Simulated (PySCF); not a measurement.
A made-up structure of CHBBrF, closed shell:

F1  (0.962, 1.728, -0.396)
C2  (-0.106, 0.725, -0.023)
B3  (0.095, -0.825, 0.034)
Br4  (0.229, -2.862, 0.145)
H5  (-1.180, 1.234, 0.240)
(Å)

It is relaxed with PBE-D4/def2-SVP and then PBE0-D4/def2-TZVP (PySCF 2.14 with density fitting (its default auxiliary sets; JK sets also for MP2 and CCSD(T))). Atoms count as bonded within 1.22 times the sum of their covalent radii (H–H: 0.88 Å). The end point is not checked to be a true minimum.

Task: Does its bonding change? (Judge from chemistry; the calculation decides.)

Result: The calculation gives: No: no bond forms or breaks.

Where it ends: The first stage lowers the energy by 1.34 eV in 11 steps. It ends as CHBBrF ([F][CH][B][Br]):
```
atom    x (Å)    y (Å)    z (Å)
  F1   0.8283   1.5434  -0.3814
  C2  -0.1160   0.6464  -0.0271
  B3   0.0690  -0.7365   0.0284
 Br4   0.2006  -2.5541   0.1346
  H5  -1.0716   1.1000   0.2224
```

Labels in which every atom is bracketed show which atoms are joined, not bond orders.

For scale, one of the runs: PBE0-D4/def2-TZVP relaxation, 147 basis functions, launched by `OMP_NUM_THREADS=2 python run.py`. Time: 35 s of wall clock on 2 CPU threads of an Intel Xeon; the host was shared. Peak host memory: 1.4 GiB.
